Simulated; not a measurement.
Spin states of [GaH2]+ ([GaH2+]). Each multiplicity (1, 3) was relaxed separately, from its own PBE0/def2-TZVP geometry; that of the singlet:

```xyz
3

Ga     0.0000     0.0000     0.0001
H      0.2662    -1.5006     0.1046
H     -0.2662     1.5006    -0.1047
```

Charge 1. Energies are electronic, without zero-point terms. Only these multiplicities were tried. The multiplicity alone is fixed; the spatial state is the one that the search reached.

**Question.** Give the order of the spin states from frozen-core CCSD(T)/def2-TZVP (unrestricted).

**Answer.** Singlet < triplet. The singlet lies lowest; the triplet follows 71.8 kcal/mol above it.

| state | ΔE (kcal/mol) | <S²> of the reference | point group | bonding | Hessian |
|---|---|---|---|---|---|
| singlet | 0.0 | 0.00 | D∞h | same bonds, linear | minimum |
| triplet | 71.8 | 2.05 | C2v | same bonds, bent, 72°, with the ligands H···H only 2.07 Å apart | minimum |

- singlet: distances Ga1–H2 1.528 Å, Ga1–H3 1.528 Å; angles at Ga1 180°.
- triplet: distances Ga1–H2 1.760 Å, Ga1–H3 1.760 Å; angles at Ga1 72°.
